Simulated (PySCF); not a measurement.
Working out the ionisation energy of Fm

Fm [Rn] 5f12 7s2 (high-spin determinant) → Fm⁺ [Rn] 5f12 7s1 (high-spin determinant). All numbers are calculated (PySCF 2.14, scalar relativity by spin-free X2C-1e, in cc-pVDZ-X2C). Frozen: [Kr] 4d10 4f14. Energies in hartree (1 hartree = 27.21139 eV):

```tsv
part	Fm (lower)	Fm⁺ (upper)
UHF	-34718.152416	-34717.959577
MP2 opposite-spin	-0.788359	-0.758231
MP2 same-spin	-0.493894	-0.482793
```

Question: What does Hartree-Fock give?

Answer: (-34717.959577) − (-34718.152416) = 0.192839 hartree = 5.247 eV.

Question: What do MP2 and SCS-MP2 (6/5 opposite-spin, 1/3 same-spin) give?

Answer: The opposite-spin parts differ by 0.820 eV and the same-spin parts by 0.302 eV. MP2: 5.247 + (0.820) + (0.302) = 6.369 eV. SCS-MP2: 5.247 + 1.2 × (0.820) + (0.302)/3 = 6.332 eV.

A first-order spin-orbit estimate adds 0.000 eV to MP2 (valence and next inner shell), giving 6.369 eV against 6.5 ± 0.07 eV (semi-empirical (NIST evaluation); NIST Atomic Spectra Database, ionization energies).

One determinant can mix LS terms or lose the atom's symmetry, so its energy needn't be that of a pure term.

A double-zeta basis recovers only part of the correlation energy.

What remains against the reference includes basis incompleteness, the frozen core and correlation beyond second order.
